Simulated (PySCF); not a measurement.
Species: C2H9NSi2.
Cartesian coordinates in Å at the PBE0-D3(BJ)/def2-SVP level; atoms count from 1:
```
atom  x, y, z in Å
C1     0.1879   -1.2297   -0.7638
C2    -1.0550   -1.1400    0.1448
Si3   -1.3736    0.6849    0.5363
N4     0.2643    1.2730    0.4069
Si5    1.4056    0.1241   -0.2430
H6     0.6411   -2.2342   -0.7461
H7    -0.0906   -1.0322   -1.8132
H8    -0.8637   -1.6499    1.1047
H9    -1.9313   -1.6368   -0.3022
H10   -1.9578    0.8954    1.8995
H11   -2.3111    1.3312   -0.4411
H12    0.5312    2.2110    0.6833
H13    2.1895    0.6738   -1.3952
H14    2.4036   -0.3512    0.7716
```

Computed with core-valence-separated Tamm–Dancoff BHandHLYP/aug-pcX-1 (pcseg-1 on H, def2-SVPD on Si) in PySCF, non-relativistic, gas phase, PBE0-D3(BJ)/def2-SVP geometry. Absolute energies from this functional tend to lie a few eV below measured edges; no shift was applied.

Task: List the nitrogen K-edge absorption lines.

Result: 
| E (eV) | f | core hole on | main final orbital |
| --- | --- | --- | --- |
| 398.80 | 0.0071 | N4 | LUMO (83 %) |
| 400.00 | 0.0260 | N4 | LUMO+2 (51 %) |
| 400.06 | 0.0114 | N4 | LUMO+1 (31 %) |
| 400.38 | 0.0101 | N4 | LUMO+5 (50 %) |
| 400.74 | 0.0263 | N4 | LUMO+12 (32 %) |
| 401.19 | 0.0071 | N4 | LUMO+3 (35 %) |
| 401.40 | 0.0002 | N4 | LUMO+6 (52 %) |

The first line with a tenth or more of the strongest one's intensity is at 398.80 eV (f = 0.007), with the hole on N4 (nitrogen bridging silicon atoms). The strongest listed is at 400.74 eV (f = 0.026; N4).

Task: What does the C 1s absorption edge look like?

Result: 
```
E (eV)       f  core hole on          main final orbital
285.30  0.0183         C1/C2  LUMO+1 (2 roots, f summed)
285.77  0.0341         C1/C2  spread (2 roots, f summed)
285.93  0.0415         C1/C2  spread (2 roots, f summed)
286.31  0.0219         C1/C2  LUMO+2 (2 roots, f summed)
286.67  0.0372         C1/C2  spread (2 roots, f summed)
```

The first line with a tenth or more of the strongest one's intensity is at 285.30 eV (f = 0.018, sum of 2), with the hole on C1/C2 (sp3 carbon bound to silicon). The strongest listed is at 285.93 eV (f = 0.041, sum of 2; C1/C2).

Roots within 0.03 eV whose holes lie on the same, on equivalent or on shared atoms are summed into one line, and the highest roots are left out, as the search may have cut off their partners. Final orbitals are the ground state's empty Kohn–Sham orbitals.

Task: What are the wavelength and the wavenumber of the 400.38 eV line?

Result: λ = 12398.42 eV Å/400.38 eV = 30.967 Å; 3.2293 × 10⁶ cm⁻¹.

The ionisation thresholds weren't computed; near and above them a finite basis only mimics Rydberg series and continuum.

Cost: about 30 s of CPU time on one thread; the machine was shared, so the figure is rough.

One conformer stands for the species.
